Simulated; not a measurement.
Values are calculated unless marked as measured or tabulated.
Task: The astatine anion At-, [Rn], held by a Watson sphere: a shell of charge +1 at radius R that stands for the Madelung well of a crystal (potential energy -1/R inside, -1/r outside, in hartree with lengths in bohr). Code: a radial shooting solver on a logarithmic mesh with Libxc functionals. Model: scalar-relativistic Kohn-Sham, LB94 model potential, spin-polarised, spherical densities, finite nucleus; Fermi nuclear charge, rms radius of each element as measured or else 0.836 A^(1/3) + 0.57 fm. Response by self-consistent Sternheimer equations with the Hartree and adiabatic LDA kernel, the relativistic mass of each level held fixed and spin-orbit coupling left out. The sphere does not respond.

| R (bohr) | e(5d) (eV) | e(6s) (eV) | e(6p) (eV) | <r> 6p (bohr) | sum of <r^2> (bohr^2) | X-ray form factor at sin(theta)/lambda = 0.2 1/angstrom | alpha (bohr^3) |
|---|---|---|---|---|---|---|---|
| 3.12 | -44.854 | -23.893 | -10.921 | 2.647 | 84.46 | 71.653 | 45.80 |
| 4.05 | -43.857 | -22.766 | -9.839 | 2.713 | 87.30 | 71.637 | 54.95 |
| 4.48 | -43.436 | -22.319 | -9.387 | 2.731 | 88.15 | 71.638 | 58.52 |
| 5.36 | -42.670 | -21.531 | -8.587 | 2.752 | 89.24 | 71.641 | 64.09 |
| 5.94 | -42.242 | -21.097 | -8.148 | 2.759 | 89.64 | 71.643 | 66.56 |
| 6.15 | -42.100 | -20.955 | -8.004 | 2.761 | 89.74 | 71.643 | 67.26 |
| 6.17 | -42.087 | -20.942 | -7.991 | 2.761 | 89.75 | 71.643 | 67.32 |

Estimate the row for R = 5.49 bohr.

Result: e(5d) (eV) -42.569; e(6s) (eV) -21.428; e(6p) (eV) -8.483; <r> 6p (bohr) 2.754; sum of <r^2> (bohr^2) 89.35; X-ray form factor at sin(theta)/lambda = 0.2 1/angstrom 71.642; alpha (bohr^3) 64.72.

Time and hardware: 8 timed runs behind this took 0.5 s of wall time each, on one thread (processor not recorded).
